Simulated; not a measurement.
Problem. Ra V, configuration [Hg] 6p3 5f1 (not the ground configuration). All-electron calculation, scalar-relativistic Kohn-Sham, PBE, spin-polarised, spherical densities, point nucleus; open shells are filled with parallel spins first (spin-orbit coupling, left out, can overturn this in heavy ions). Program: a radial shooting solver on a logarithmic mesh with Libxc functionals. Some entries of the table are withheld. Estimate them.

orbital  occ.  eigenvalue (hartree)  r(max) (bohr)  <r^2> (bohr^2)
1s up       1             -3832.271       0.008771       0.0002957
1s down     1             -3832.267       0.008771       0.0002957
2s up       1             -705.3720        0.05161        0.004446
2s down     1             -705.3704        0.05161        0.004446
2p up       3             -594.2370        0.04364        0.003896
2p down     3             -594.2342        0.04364        0.003896
3s up       1             -175.9708         0.1458         0.02850
3s down     1             -175.9666         0.1458         0.02850
3p up       3             -144.7653         0.1476         0.03012
3p down     3             -144.7608         0.1476         0.03012
3d up       5             -115.9100         0.1204         0.02502
3d down     5             -115.9061         0.1204         0.02502
4s up       1             -44.17869         0.3258          0.1333
4s down     1             -44.17351         0.3258          0.1333
4p up       3             -33.97319         0.3463          0.1543
4p down     3             -33.96802         0.3463          0.1543
4d up       5             -23.09862         0.3502          0.1700
4d down     5             -23.09295         0.3502          0.1699
4f up       7             -11.34502         0.3080          0.1771
4f down     7             -11.33830         0.3080          0.1770
5s up       1             -10.23404         0.6883          0.5980
5s down     1             -10.21667         0.6883          0.5973
5p up       3              -7.18996         0.7651          0.7659
5p down     3              -7.16922         0.7651          0.7628
5d up       5              -3.87004         0.8814           1.130
5d down     5              -3.83472         0.8799           1.111
6s up       1              -2.59708          1.509           2.959
6s down     1              -2.48298          1.492           2.929
6p up       3              -1.86752          1.781             (1)
6p down     0              -1.74382          1.773             (2)
5f up       1              -1.10715          1.356           3.650
6d up       0              -1.10499          2.344           7.581
7s up       0              -1.02739          3.202           12.20
5f down     0              -1.01200          1.297           3.591
6d down     0              -1.00382          2.400           7.997

Solution. 
(1) 6p up <r^2> (bohr^2): 4.194
(2) 6p down <r^2> (bohr^2): 4.251

Timing: the calculation behind this took 0.39 s of wall time on one thread (processor not recorded).
